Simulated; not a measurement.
Ra XXIX, 60 electrons, occupied as [Kr] 4d10 4f12 5s2 (not the ground configuration). Method: Dirac Kohn-Sham, LDA (Slater exchange, Perdew-Wang correlation), spin-unpolarised, spherical densities, finite nucleus; open shells fill j = l - 1/2 first; Fermi nuclear charge, rms radius 5.7211 fm; computed with a radial shooting solver on a logarithmic mesh with Libxc functionals.

Radial electron density D(r) = 4 pi r^2 rho(r):

r (bohr),D(r) (e/bohr)
0.00186,40.46
0.002403,54.49
0.003129,71.92
0.004074,91.34
0.005305,110.5
0.006908,125.7
0.008923,132.9
0.01162,130.7
0.01513,122.0
0.0197,117.0
0.02565,127.1
0.03314,150.3
0.04315,167.5
0.05618,157.4
0.07316,135.9
0.0945,141.2
0.1231,160.0
0.1602,136.4
0.2086,96.54
0.2717,100.6
0.3509,101.5
0.457,61.23
0.595,22.84
0.7748,6.158
1.009,0.9403
1.303,0.05406
1.697,0.0006278

D(r) has 4 maxima, at r = 0.00959, 0.0449, 0.125, 0.314 bohr, and minima at 0.0194, 0.0799, 0.230 bohr, inside which lie 2.07, 10.99, 30.45 electrons.

The calculation behind this took 0.13 s (wall time) on one thread (processor not recorded).
